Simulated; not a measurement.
Polarisability of neutral actinium, [Rn] 6d1 7s2, at imaginary frequency. Calculated with a radial shooting solver on a logarithmic mesh with Libxc functionals: scalar-relativistic Kohn-Sham, LDA (Slater exchange, Perdew-Wang correlation), spin-polarised, spherical densities, finite nucleus; open shells are filled with parallel spins first (spin-orbit coupling, left out, can overturn this in heavy ions); Fermi nuclear charge, rms radius 5.6697 fm. Response by self-consistent Sternheimer equations with the Hartree and adiabatic LDA kernel, the relativistic mass of each level held fixed and spin-orbit coupling left out.

| w (hartree) | alpha1(iw) (bohr^3) |
|---|---|
| 0.00266 | 183.2 |
| 0.0143 | 179.7 |
| 0.0360 | 164.8 |
| 0.0697 | 135.7 |
| 0.118 | 98.29 |
| 0.186 | 64.12 |
| 0.280 | 39.90 |
| 0.413 | 24.76 |
| 0.605 | 15.45 |
| 0.892 | 9.468 |
| 1.35 | 5.490 |
| 2.12 | 2.924 |
| 3.59 | 1.373 |
| 6.94 | 0.5007 |
| 17.5 | 0.1128 |

Static values: alpha1 = 183.3 bohr^3 (27.17 angstrom^3; uncoupled 374.1). C6 = 3362, triple-dipole C9 = 427100 atomic units. One-pole (London) frequency 4 C6 / (3 alpha1^2) = 0.133 hartree, against 0.093 for minus the highest occupied eigenvalue. Recommended static value: 203 bohr^3 (Schwerdtfeger and Nagle, 2023 table).

The run behind this needed 2.5 s of wall time on one thread (processor not recorded).
